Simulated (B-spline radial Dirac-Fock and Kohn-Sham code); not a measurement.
Auger parameter of neptunium: the K level and its strongest K-LL line

Level of theory: Dirac-Fock (average of configuration) total-energy differences with a finite nucleus, the Breit interaction including its frequency dependence, and self-energy and vacuum-polarisation corrections; a radial B-spline solver. The modified Auger parameter α′ is the binding energy plus the kinetic energy of the Auger electron; it does not depend on the energy zero. For free ions it tends to fall with charge, since less charge screens the final holes.

```tsv
species	configuration	binding 1s (eV)	Auger line	kinetic (eV)	α′ (eV)
Np	[Rn] 5f4 6d1 7s2	118669.8	L2L3 J=2	79096.9	197766.8
Np	[Rn] 5f4 7s2 7p1	118672.6	L2L3 J=2	79093.5	197766.1
Np	[Rn] 5f3 6d2 7s2	118674.8	L2L3 J=2	79090.5	197765.3
Np⁺	[Rn] 5f4 6d1 7s1	118676.5	L2L3 J=2	79089.0	197765.6
Np⁺	[Rn] 5f4 6d2	118675.0	L2L3 J=2	79091.3	197766.3
Np²⁺	[Rn] 5f5	118679.4	L2L3 J=2	79086.6	197766.0
Np³⁺	[Rn] 5f4	118694.7	L2L3 J=2	79068.5	197763.1
Np⁴⁺	[Rn] 5f3	118711.8	L2L3 J=2	79048.7	197760.5
Np⁵⁺	[Rn] 5f2	118730.4	L2L3 J=2	79027.4	197757.9
Np⁵⁺	[Rn] 5f1 7p1	118740.7	L2L3 J=2	79015.3	197755.9
Np⁵⁺	[Rn] 5f1 7s1	118739.4	L2L3 J=2	79016.4	197755.8
Np⁵⁺	[Rn] 7s2	118748.9	L2L3 J=2	79005.0	197753.9
Np⁶⁺	[Rn] 5f1	118750.4	L2L3 J=2	79004.9	197755.3
Np⁷⁺	[Xe] 4f14 5d10 5f1 6s2 6p5	118768.1	L2L3 J=2	78986.9	197755.0
```

Values without a named source are computed, but for edge energies of neutral atoms, which are taken from tables.
